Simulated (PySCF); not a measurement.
CH5AlO3, singlet, geometry from GFN2-xTB (such geometries of metal compounds can be far from the true shape).

The PySCF input:
```python
from pyscf import gto, scf, mp

mol = gto.Mole()
mol.atom = '''
    Al    0.118548    0.421614    0.301775
    O     1.182628    1.667307    0.039343
    H     1.779795    1.894641   -0.660055
    O    -0.789463    0.350649    1.686726
    H    -0.895515    0.873208    2.469759
    O    -0.009765   -0.751763   -0.864037
    C    -0.562749   -1.936446   -1.356502
    H    -1.055628   -1.734775   -2.311776
    H     0.234342   -2.668583   -1.513886
    H    -1.294820   -2.356331   -0.664356
'''
mol.basis = 'def2-svp'
mol.charge = 0
mol.spin = 0
mol.verbose = 4
mol.max_memory = 1800
mol.build()

mf = scf.RHF(mol)
mf.kernel()

pt = mp.MP2(mf, frozen=9)
pt.kernel()
print('E(MP2) = %.10f' % pt.e_tot)
```

Task: What does this run give for the SCF-reference HOMO energy, number of basis functions, SCF-reference Mulliken (on the basis functions themselves) charges in atom order?

Result: 
```yaml
SCF-reference HOMO energy: -11.86 eV
number_of_basis_functions: 99
SCF-reference Mulliken (on the basis functions themselves) charges in atom order: Al1 1.33, O2 -0.64, H3 0.21, O4 -0.64, H5 0.21, O6 -0.81, C7 0.31, H8 0.01, H9 0.01, H10 0.01
```
